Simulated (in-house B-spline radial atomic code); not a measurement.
Radial electron density of the curium ion Cm⁵⁺, [Rn] 5f5. Method: scalar-relativistic (X2C) OLYP, spin-polarised, spherical fractional occupations, Fermi nucleus of rms radius 5.81532 fm. Calculated with a B-spline radial code for spherical atoms.

One-electron X2C: radii and densities carry no picture-change correction, so inner-shell <1/r> comes out high (for 1s by about 2 % at Z = 33, 5 % at 54, 10 % at 75, 30 % at 118) and <r> low.

Columns: r (bohr), 4πr²n(r) (electrons per bohr), bar.

```
0.000208    8.286 ##
0.000259    10.82 ##
0.000321    13.93 ###
0.000399    17.86 ####
0.000495     22.7 #####
0.000615    28.72 #######
0.000764    36.08 ########
0.000948    44.94 ##########
 0.00118    55.63 #############
 0.00146    67.75 ################
 0.00182    81.97 ###################
 0.00225     96.9 ######################
  0.0028    112.9 ##########################
 0.00348    128.1 #############################
 0.00432      141 ################################
 0.00536    149.7 ##################################
 0.00665    152.4 ###################################
 0.00826    148.3 ##################################
  0.0103    138.5 ################################
  0.0127    127.8 #############################
  0.0158    122.2 ############################
  0.0196    128.8 ##############################
  0.0244    149.7 ##################################
  0.0303      176 ########################################
  0.0376    191.2 ############################################
  0.0467    183.1 ##########################################
   0.058      160 #####################################
   0.072    150.2 ###################################
  0.0894    168.1 #######################################
   0.111    185.3 ###########################################
   0.138    163.9 ######################################
   0.171    124.5 #############################
   0.212    118.5 ###########################
   0.264    135.6 ###############################
   0.328    118.5 ###########################
   0.407    73.95 #################
   0.505    49.09 ###########
   0.627    44.61 ##########
   0.779    35.96 ########
   0.967    23.71 #####
     1.2    15.99 ####
    1.49    10.64 ##
    1.85    5.324 #
     2.3    1.678 
    2.85   0.3315 
    3.54  0.03498 
     4.4 0.001566 
    5.46 2.611e-05
```

On this grid the curve has 4 maxima, near 0.00665, 0.0376, 0.111, 0.264 bohr.

The 6p up radial function P(r) = rR(r), positive near the nucleus:

```
r (bohr)         P
0.000321  0.001024
0.000495  0.001792
0.000764  0.003168
 0.00118  0.005686
 0.00182   0.01031
  0.0028   0.01877
 0.00432   0.03412
 0.00665   0.06048
  0.0103    0.1026
  0.0158    0.1561
  0.0244    0.1974
  0.0376    0.1607
   0.058  -0.02104
  0.0894   -0.2443
   0.138   -0.1377
   0.212    0.3004
   0.328    0.1628
   0.505   -0.4996
   0.779  -0.09133
     1.2    0.8742
    1.85    0.7724
    2.85    0.2048
     4.4   0.01351
```

Run time: the run behind this took 0.28 s of wall time on one thread (processor not recorded).
